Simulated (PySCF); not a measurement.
Match the calculated data to a structure.

All candidates are C2H9NO2Si2.

| technique | computed result |
| --- | --- |
| 13C NMR | chemical shifts (computed TMS as zero) by class: 178.4 (1 C), 24.3 (1 C) ppm [GIAO PBE0/pcSseg-1] |
| NMR, other nuclei | isotropic shieldings of nuclei other than C and H, by class: 137 (1 N), -110 (1 O), 319 (1 O), 388 (1 Si), 391 (1 Si) ppm [GIAO PBE0/pcSseg-1] |
| Triplet | lowest triplet excitation (Tamm–Dancoff): 5.35 eV [TDA CAM-B3LYP/def2-SVPD] |
| Dipole | 3.33 D [CAM-B3LYP/def2-SVPD] |
| 1H NMR | chemical shifts (computed TMS as zero) by class: 5.31 (2 H), 5.16 (3 H), 4.43 (1 H), 1.98 (3 H) ppm [GIAO PBE0/pcSseg-1] |
| Polarisability | 87.1 au [CAM-B3LYP/def2-SVPD] |
| UV, first state | lowest singlet excitation: 5.81 eV (213 nm, f = 0.001) [TDDFT CAM-B3LYP/def2-SVPD] |
| Rotational structure | rotational constants A, B, C: 6.206, 0.698, 0.640 GHz [GFN2-xTB] |

Gas-phase values; electronic properties from PySCF, density fitting. Levels stand in brackets. The structure is a single GFN2-xTB conformer in the gas phase; no vibrational or solvent corrections. GFN2-xTB frequencies show an imaginary mode (29i cm⁻¹), so this geometry is no minimum at that level. NMR classes are plain means over equivalent atoms (diastereotopic ones count apart unless rotation or inversion swaps them), as if these changed places fast.

Question: Which candidate is it?
A. `CC(=O)N[SiH2]O[SiH3]`
B. `C=NC[SiH2][SiH](O)O`
C. `C[Si@@](N)([SiH3])OC=O`
D. `C=CO[Si@](N)(O)[SiH3]`

Answer: A. It is `CC(=O)N[SiH2]O[SiH3]`. Numbering: `[CH3:1][C:2](=[O:3])[NH:4][SiH2:5][O:6][SiH3:7]`. Its formula, C2H9NO2Si2, gives 1 degree of unsaturation: 0 rings and 1 π bond in the structure found. 2 carbons fall into 2 classes; from least to most shielded: amide carbonyl carbon [C2] (178.4 ppm), methyl carbon next to a carbonyl [C1] (24.3 ppm). Hydrogen classes from least to most shielded: 2 H on an oxygen-bound silicon, Si5 (5.31 ppm), 3 H on an oxygen-bound silicon, Si7 (5.16 ppm), 1 H on an amide nitrogen, N4 (4.43 ppm), 3 H on a methyl carbon next to a carbonyl, C1 (1.98 ppm). The other shieldings belong to: 137 ppm, amide nitrogen [N4]; -110 ppm, amide oxygen [O3]; 319 ppm, siloxane oxygen [O6]; 388 ppm, oxygen-bound silicon [Si5]; 391 ppm, oxygen-bound silicon [Si7]. By its constants the optimised geometry is an asymmetric top.

The others, at the same levels:
- `C=CO[Si@](N)(O)[SiH3]` fails: its computed 13C shifts are 155.2 (1 C), 96.2 (1 C) ppm, 1H shifts are 6.57 (1 H), 4.59 (1 H), 4.33 (1 H), 3.36 (3 H), 2.52 (1 H), 0.55 (2 H) ppm and rotational constant A is 1.933 GHz (against 6.206 GHz).
- `C=NC[SiH2][SiH](O)O` fails: its computed 13C shifts are 154.7 (1 C), 51.6 (1 C) ppm, 1H shifts are 7.66 (1 H), 7.01 (1 H), 5.95 (1 H), 3.75 (2 H), 3.71 (2 H), 2.68 (2 H) ppm and rotational constant A is 2.856 GHz (against 6.206 GHz).
- `C[Si@@](N)([SiH3])OC=O` fails: its computed 13C shifts are 166.4 (1 C), 0.8 (1 C) ppm, 1H shifts are 8.11 (1 H), 3.62 (3 H), 1.31 (2 H), 0.35 (3 H) ppm and static isotropic polarisability is 91.9 au (against 87.1 au).

Each candidate is one conformer, not necessarily the lowest. Dipoles, sizes and rotational constants follow the conformer. The torsions of the flexible species, by atom-mapped SMILES:
- `[CH3:1][C:2](=[O:3])[NH:4][SiH2:5][O:6][SiH3:7]`: C1–C2–N4–Si5 180°, C2–N4–Si5–O6 180°, N4–Si5–O6–Si7 172°
- `[CH2:1]=[CH:2][O:3][Si@:4]([NH2:5])([OH:6])[SiH3:7]`: C1–C2–O3–Si4 -7°, C2–O3–Si4–N5 179°, H–N5–Si4–O3 179°, H–N5–Si4–O3 44°, H–O6–Si4–O3 57°
- `[CH3:1][Si@@:2]([NH2:3])([SiH3:4])[O:5][CH:6]=[O:7]`: C1–Si2–O5–C6 -135°, Si2–O5–C6–O7 3°, H–N3–Si2–C1 175°, H–N3–Si2–C1 -38°

The conformers of `C=NC[SiH2][SiH](O)O` aren't listed.

Wall time of the runs with 16 atoms in the input: PBE0/pcSseg-1 NMR shielding (4 runs), 20 to 50 s each; TDDFT PBE0/def2-SVPD (2 runs), 41 s each; TDDFT CAM-B3LYP/def2-SVPD (2 runs), 96 s to 1.8 min each. They ran on one thread of various Arm Neoverse processors (where recorded). The times give a sense of scale, and aren't a controlled comparison. Some hosts were shared, so the times are rough.
